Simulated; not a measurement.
Tetraethynylporphyrin complexes: PBE-D4/def2-SVP single points on relaxed structures, gas phase. Core potentials for Ru, no spin–orbit coupling. HOMO and LUMO are taken over both spins. Binding counts from free atoms in the multiplicity of their measured ground term, without zero-point energy. Singlets are spin-restricted. Names give formal oxidation states. The structures are stationary points that may keep the symmetry of their start. Remarks come from the PBE and PBE0 runs and from stability tests at other levels; not every state was tested. HOMO above LUMO (over both spins in singlets and doublets, within one spin in higher multiplets; at PBE or PBE0), or a gap under 0.15 eV within one spin, warns that the state may not be the lowest or that an electron is smeared out.

```json
{"species": "Ni tetraethynylporphyrin (C28H12N4Ni)", "atoms": "45", "state": "singlet", "geometry": "PBE-D4/def2-SVP", "HOMO (eV)": "-4.97", "LUMO (eV)": "-3.45", "gap (eV)": "1.52", "binding per atom (eV)": "5.98", "lowest of the spins relaxed": "singlet, of singlet/triplet", "point group (within 0.1 Å)": "D4h", "remarks": "restricted SCF unstable in HF"}
{"species": "Co tetraethynylporphyrin (C28H12CoN4)", "atoms": "45", "state": "doublet", "geometry": "PBE-D4/def2-SVP", "HOMO (eV)": "-4.78", "LUMO (eV)": "-3.96", "gap (eV)": "0.82", "binding per atom (eV)": "5.98", "lowest of the spins relaxed": "doublet, of doublet/quartet", "point group (within 0.1 Å)": "D4h", "remarks": "–"}
{"species": "MnN tetraethynylporphyrin (C28H12MnN5)", "atoms": "46", "state": "singlet", "geometry": "r2SCAN-D4/def2-SVP", "HOMO (eV)": "-4.49", "LUMO (eV)": "-3.42", "gap (eV)": "1.06", "binding per atom (eV)": "5.93", "lowest of the spins relaxed": "–", "point group (within 0.1 Å)": "–", "remarks": "restricted SCF unstable in HF, spin-contaminated (⟨S²⟩ up to 2.64) (triplet)"}
{"species": "MnCl tetraethynylporphyrin (C28H12ClMnN4)", "atoms": "46", "state": "quintet", "geometry": "PBE-D4/def2-SVP", "HOMO (eV)": "-4.49", "LUMO (eV)": "-3.74", "gap (eV)": "0.75", "binding per atom (eV)": "5.90", "lowest of the spins relaxed": "–", "point group (within 0.1 Å)": "–", "remarks": "spin-contaminated (⟨S²⟩ up to 2.37) (triplet)"}
{"species": "RuCO tetraethynylporphyrin (C29H12N4ORu)", "atoms": "47", "state": "singlet", "geometry": "PBE-D4/def2-SVP", "HOMO (eV)": "-5.17", "LUMO (eV)": "-3.42", "gap (eV)": "1.75", "binding per atom (eV)": "6.04", "lowest of the spins relaxed": "singlet, of singlet/triplet", "point group (within 0.1 Å)": "C4v", "remarks": "restricted SCF unstable in HF, gap within one spin near zero at PBE or PBE0 (triplet)"}
```

The gap (eV) runs from 0.75 (MnCl tetraethynylporphyrin) to 1.75 (RuCO tetraethynylporphyrin).

Run times: 20 of the runs behind this (inputs of 45 to 47 atoms) took 6 to 68 s of wall time each (median 16 s), on one NVIDIA H100 GPU, with 2 to 4 threads of AMD EPYC 7R13. Of these: PBE-D4/def2-SVP single point (10 runs, 45 to 47 atoms), 6 to 24 s each on one NVIDIA H100 GPU, with 2 to 4 threads; PBE-D4/def2-SVP relaxation (4 runs, 45 to 47 atoms), 29 to 68 s each on one NVIDIA H100 GPU, with 2 to 4 threads; r2SCAN-D4/def2-SVP relaxation (46 atoms), 62 s on one NVIDIA H100 GPU, with 2 threads. Launch command of the longest: `dft run in.yaml --threads 2 --pin off --events-out ev --progress --plain --max-ram 32768MiB --backend cuda --devices 0, --max-vram 18GiB`. Each time covers all that its run computed. The hosts and some GPUs were shared, so the times are rough. The program was a development build.
